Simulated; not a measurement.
Species: Ac3+. Configuration: [Xe] 4f14 5d10 6s1 6p6 5f1 (not the ground configuration). All-electron calculation, scalar-relativistic Kohn-Sham, LDA (Slater exchange, VWN5 correlation), spin-unpolarised, spherical densities, finite nucleus; Fermi nuclear charge, rms radius 5.6697 fm. Program: a radial shooting solver on a logarithmic mesh with Libxc functionals.

Radial electron density D(r) = 4 pi r^2 rho(r):

r (bohr)  D(r) (e/bohr)
0.001179          23.04
0.001361          27.77
0.001584          33.63
0.00183           40.06
0.00213           47.82
0.00246           56.08
0.002864          65.70
0.003308          75.48
0.00382           85.66
0.004447          96.42
0.005136          106.1
0.005979          115.0
0.006905          121.7
0.007975          125.8
0.009284          127.2
0.01072           125.6
0.01248           121.5
0.01441           116.7
0.01665           113.0
0.01938           112.6
0.02238           117.6
0.02606           129.0
0.03009           144.1
0.03503           160.4
0.04046           171.0
0.04672           172.4
0.05439           163.4
0.06282           149.4
0.07313           138.1
0.08446           138.2
0.09754           149.1
0.1136            162.5
0.1311            163.7
0.1527            146.3
0.1763            120.2
0.2053            100.9
0.237             100.8
0.2738            111.7
0.3187            116.3
0.3681            103.1
0.4285            76.56
0.4948            53.44
0.5715            40.70
0.6653            36.05
0.7684            32.88
0.8945            26.72
1.033             19.49
1.193             13.58
1.389             9.850
1.604             7.831
1.867             6.029
2.157             4.191
2.511             2.379
2.899             1.135
3.348            0.4343
3.898            0.1222
4.502           0.02879
5.241          0.004924
6.053         0.0007608

D(r) has 4 maxima, at r = 0.00914, 0.0445, 0.124, 0.309 bohr, and minima at 0.0182, 0.0786, 0.221 bohr, inside which lie 1.85, 10.90, 30.15 electrons.

Cost: the calculation behind this took 0.25 s of wall time on one thread (processor not recorded).
